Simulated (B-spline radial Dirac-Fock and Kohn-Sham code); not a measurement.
Auger decay of the N2 hole in Hs

System: the Hs atom in the configuration [Rn] 5f14 6d6 7s2 (predicted ground configuration).

These are calculated numbers from a radial atomic solver; the model is a relativistic independent-particle model: LDA orbitals of the hole state, radiative multipoles to third order, Auger rates from the Coulomb interaction with a continuum orbital, Dirac-Fock energies. Kinetic energies are configuration averages from the vacuum level; the two-hole energies are estimated from single-hole states.

| transition | kinetic energy (eV) | width (meV) | share (%) |
| --- | --- | --- | --- |
| N2-N3O2 | 2.07 | 276 | 1.6 |
| N2-N4N6 | 47.11 | 637 | 3.8 |
| N2-N4N7 | 71.23 | 4670 | 27.7 |
| N2-N5N6 | 143.8 | 1890 | 11.2 |
| N2-N5N7 | 175.2 | 413 | 2.4 |
| N2-N4O1 | 260.7 | 716 | 4.2 |
| N2-N4O2 | 364.5 | 622 | 3.7 |
| N2-N5O2 | 463.9 | 513 | 3.0 |
| N2-N4O3 | 529.4 | 537 | 3.2 |
| N2-N4O4 | 682.5 | 250 | 1.5 |
| N2-N4O5 | 706.3 | 306 | 1.8 |
| N2-N4O6 | 886.6 | 241 | 1.4 |
| N2-N4O7 | 891.2 | 448 | 2.6 |
| N2-N6O2 | 941.2 | 450 | 2.7 |
| N2-N7O2 | 969.1 | 669 | 4.0 |
| N2-N7O4 | 1286.9 | 371 | 2.2 |

Coster-Kronig rates are the weakest part of this model and often come out 1.5 to 2.5 times too large. Super-Coster-Kronig decay this fast strains the one-particle picture, and such widths tend to come out too large. The listed channels hold 77 % of the non-radiative rate. Summed by principal shells, of 16.9 eV in all: NNN 46.7 %, NNO 43.1 %, NNP 5.0 %, NOO 4.2 %, NOP 0.8 %.
